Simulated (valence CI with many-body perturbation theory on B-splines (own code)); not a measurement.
**Hyperfine factors and g values of Th XXVIII**

Calculated by configuration interaction combined with many-body perturbation theory (CI+MBPT): three valence electrons over a frozen Dirac-Fock core [Kr] 4d10 4f14, radial functions for each j: 11 s, 11 p, 10 d, 8 f, 5 g, 2 h, with the one-electron correlation potential Σ1 (screened to all orders), the two-electron term Σ2, the three-electron term Σ3, Breit, model QED; selected single and double excitations, second order for the rest, scaled by the run's own slope (own B-spline code, finite nucleus).

No measured spectrum was set against this ion. As an estimate, large intervals hold to a few tenths of a per cent, small ones and those within an open d or f shell to about a per cent. The list stops below the first excitations out of the core.

A/g_I is the dipole constant over the nuclear g factor μ/I (μ in nuclear magnetons, uniformly magnetised nucleus), B/Q the quadrupole constant per barn. Both hold the static response of the core; the bare values leave it out. Large factors of s and p1/2 electrons are usually good to 5 to 10 %; those of open d and f shells near neutrality can be off by tens of per cent, and small factors of p3/2, d and f electrons come from cancelling terms and can be off by a factor of two or in sign, in half-filled shells by more. B is blank for J = 1/2, where it vanishes, and for nearly pure S terms. Energies count from the lowest level.

Levels are named by their leading jj configuration (3d3/2^4 stands for four electrons in 3d with j = 3/2), which in mixed levels can hold well under half, so a name can repeat and another be missing. Letters in brackets count levels of one name in rising energy.

```csv
Level,E (cm⁻¹),g,A/g_I (MHz),A/g_I bare,B/Q (MHz/b),B/Q bare
(5s^2 5p1/2) J=1/2,0,0.663,361000,347000,,
(5s^2 5p3/2) J=3/2,489820,1.332,27300,25000,60100,56800
(5s 5p1/2^2) J=1/2,504450,2.177,1080000,1030000,,
(5s 5p1/2 5p3/2) J=3/2 [a],932780,1.656,242000,230000,49200,46500
(5s 5p1/2 5p3/2) J=5/2,972600,1.359,306000,292000,40500,38200
(5s 5p1/2 5p3/2) J=3/2 [b],1025100,0.989,-0.834,-794,40100,37900
(5s 5p1/2 5p3/2) J=1/2,1032800,1.243,-406000,-390000,,
```

**Question.** Take the isotope of mass number 229, with I = 5/2, μ = 0.46 μN and Q = 3.11 b. What is the hyperfine structure of (5s^2 5p3/2) J=3/2?

**Answer.** From the table A = 5030 MHz, B = 187000 MHz. Shifts from the centre of gravity in MHz: F = 1: 104000, F = 2: -35000, F = 3: -104000, F = 4: 65600.

Run time: the calculation behind this needed 79 s of wall time on one thread of Intel Xeon Platinum 8488C (Sapphire Rapids). The host was shared with other jobs, which can slow a run.
